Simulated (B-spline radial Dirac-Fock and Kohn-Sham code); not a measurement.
# X-ray scattering factor of Rn⁷⁷⁺

System: radon as Rn⁷⁷⁺ in the configuration 1s2 2s2 2p5.

Level of theory: Dirac-Fock orbitals of the configuration average with a finite nucleus; a radial atomic solver. f₀ is the Fourier transform of the spherical electron density, S the Waller-Hartree incoherent function, and s = sin θ/λ.

```csv
s (Å⁻¹),f₀,S
0,9.000,0.000
0.05,8.999,0.001
0.1,8.998,0.003
0.15,8.995,0.006
0.2,8.991,0.010
0.25,8.987,0.016
0.3,8.981,0.023
0.35,8.974,0.032
0.4,8.966,0.042
0.45,8.957,0.053
0.5,8.947,0.065
0.6,8.924,0.093
0.7,8.897,0.126
0.8,8.865,0.164
0.9,8.830,0.207
1,8.791,0.255
1.1,8.748,0.307
1.2,8.701,0.363
1.4,8.596,0.489
1.6,8.478,0.630
1.8,8.346,0.786
2,8.203,0.955
2.5,7.799,1.423
3,7.343,1.937
3.5,6.853,2.474
4,6.346,3.013
5,5.341,4.035
6,4.423,4.915
```

f₀ starts at the number of electrons, 9, and has fallen to half at s ≈ 5.92 Å⁻¹. The sum of ⟨r²⟩ over the electrons is 0.02888 bohr².

Values without a named source are computed, but for edge energies of neutral atoms, which are taken from tables.
